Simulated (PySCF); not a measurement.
Ga2(mu-NH2)2(H)4 (Ga2H8N2), SMILES [NH2][GaH2].[NH2][GaH2] (of the two monomers; the molecule is their bridged dimer), neutral, multiplicity 1. Atoms are numbered in the order given.

```xyz
12

Ga     0.0000     0.0000     1.4814
Ga     0.0000     0.0000    -1.4814
N      0.0000    -1.3853     0.0000
H     -0.8193    -1.9981     0.0000
H      0.8193    -1.9981     0.0000
H      1.3968     0.0000     2.1963
H     -1.3968     0.0000     2.1963
N      0.0000     1.3853     0.0000
H     -0.8193     1.9981     0.0000
H      0.8193     1.9981     0.0000
H      1.3968     0.0000    -2.1963
H     -1.3968     0.0000    -2.1963
```
Charge 0, spin multiplicity 1.

The structure is a stationary point at TPSSh-D3(BJ)/def2-SVP. The isomer is the one that the SMILES or the coordinates give; other isomers of the formula were not compared.

Level of theory: HF/def2-TZVP in PySCF.

ESP charges are fitted to the potential on shells at 1.4 to 2.0 van der Waals radii. Atomic charges (e):

```tsv
atom	IAO	meta-Löwdin	Löwdin	Mulliken	ESP fit
Ga1	0.70	___	0.12	0.54	0.50
Ga2	0.70	___	0.12	0.54	0.50
N3	-0.80	___	-0.20	-0.77	-0.40
H4	0.26	___	0.17	0.27	0.20
H5	0.26	___	0.17	0.27	0.20
H6	-0.21	___	-0.13	-0.16	-0.25
H7	-0.21	___	-0.13	-0.16	-0.25
N8	-0.80	___	-0.20	-0.77	-0.40
H9	0.26	___	0.17	0.27	0.20
H10	0.26	___	0.17	0.27	0.20
H11	-0.21	___	-0.13	-0.16	-0.25
H12	-0.21	___	-0.13	-0.16	-0.25
```

Fill in the missing entries. (Estimate from the structure and the level; the computed values follow.)


- Ga1, meta-Löwdin: 0.50
- Ga2, meta-Löwdin: 0.50
- N3, meta-Löwdin: -0.65
- H4, meta-Löwdin: 0.23
- H5, meta-Löwdin: 0.23
- H6, meta-Löwdin: -0.15
- H7, meta-Löwdin: -0.15
- N8, meta-Löwdin: -0.65
- H9, meta-Löwdin: 0.23
- H10, meta-Löwdin: 0.23
- H11, meta-Löwdin: -0.15
- H12, meta-Löwdin: -0.15
